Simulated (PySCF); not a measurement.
**Correlation energy of Po²⁺ (polonium, charge +2)**

[Xe] 4f14 5d10 6s1 6p3, high-spin 5S determinant (an excited configuration). Computed with PySCF 2.14 in aug-cc-pVTZ-PP with one added diffuse shell each of d, f type with ECP60MDF (6s5p5d3f, 67 functions), with scalar relativity through the core potential. Frozen: 5s2 5p6 5d10; 4 electrons correlated.

| level | correlation energy (mhartree) |
| --- | --- |
| CCSD | -17.70 |
| (T) | -0.15 |
| CCSD(T) | -17.85 |

Diagnostics: T1 = 0.0015, D1 = 0.0026, largest double amplitude 0.025.

Spin-orbit coupling is strong in this species (close to jj coupling), so the high-spin LS determinant is a model state, not a physical level.

Cost of the coupled-cluster step: about 3 core-seconds, for 4 correlated electrons.

Spin-orbit coupling is strong in this species, so the high-spin LS determinant is a model state.
